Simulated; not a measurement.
One elementary step

Start structure (C3H11Al, closed shell), relaxed at PBE0-D4/def2-TZVP:

Al1  (0.064, -0.097, 0.175)
C2  (0.494, 1.649, 0.964)
C3  (-1.674, -0.928, 0.540)
C4  (1.468, -1.127, -0.729)
H5  (-0.584, 1.270, -1.647)
H6  (-0.752, 0.605, -1.958)
H7  (-0.381, 2.298, 1.066)
H8  (0.893, 1.505, 1.976)
H9  (1.259, 2.194, 0.404)
H10  (-2.478, -0.194, 0.648)
H11  (-1.631, -1.486, 1.483)
H12  (-1.972, -1.645, -0.231)
H13  (2.195, -0.489, -1.240)
H14  (1.069, -1.838, -1.458)
H15  (2.030, -1.717, 0.006)
(Å)

The step: C₃H₉Al ([CH3][Al]([CH3])[CH3]) + H₂ → C₂H₇Al ([CH3][AlH][CH3]) + CH₄; bonds formed: Al1–H6, C2–H5; bonds broken: Al1–C2, H5–H6. Computed with an electronic-structure code (basis: def2-TZVPP and def2-QZVPP); correlated methods freeze the cores. Extrapolation: Hartree–Fock as exp(−7.88 √X), correlation as X^−2.97. Energies below are by CCSD(T) at an estimated basis limit (MP2 extrapolated from triple and quadruple zeta, plus CCSD(T) − MP2 in triple zeta).

What are the electronic barrier and the energy of the step, from the start structure to the end structure? (An estimate is asked for; the value comes from the calculation.)

By the calculation: Barrier 1.213 eV; step energy -0.286 eV (downhill); reverse barrier, their difference, 1.499 eV. Barrier and step energy count from the start structure, the reverse barrier from the end structure.

The saddle point: One imaginary mode of 1280i cm⁻¹.
```json
{"pair": "Al1–H6", "start (Å)": "2.39", "saddle (Å)": "1.75", "end (Å)": "1.60"}
{"pair": "C2–H5", "start (Å)": "2.85", "saddle (Å)": "1.48", "end (Å)": "1.10"}
{"pair": "Al1–C2", "start (Å)": "1.96", "saddle (Å)": "2.15", "end (Å)": "2.93"}
{"pair": "H5–H6", "start (Å)": "0.75", "saddle (Å)": "1.06", "end (Å)": "2.46"}
```

Zero-point energy (harmonic, PBE0-D4): ZPE is 3.231 eV at the start and 3.299 eV at the saddle, so the barrier goes from 1.213 to 1.280 eV.

No T1 diagnostic of these runs exceeds 0.010. The end structure is not quite a true minimum (one mode of 43i cm⁻¹).

Labels in which every atom is bracketed show which atoms are joined, not bond orders.

For scale, one of the runs: CCSD(T)/def2-TZVPP, 289 basis functions, launched by `dft run in.yaml --threads 8 --pin off --events-out ev --progress --plain --max-ram 19148MiB`. The run took 91 s on 8 CPU threads of an Arm Neoverse V2 (shared host), with 8.9 GiB of host memory at its peak.
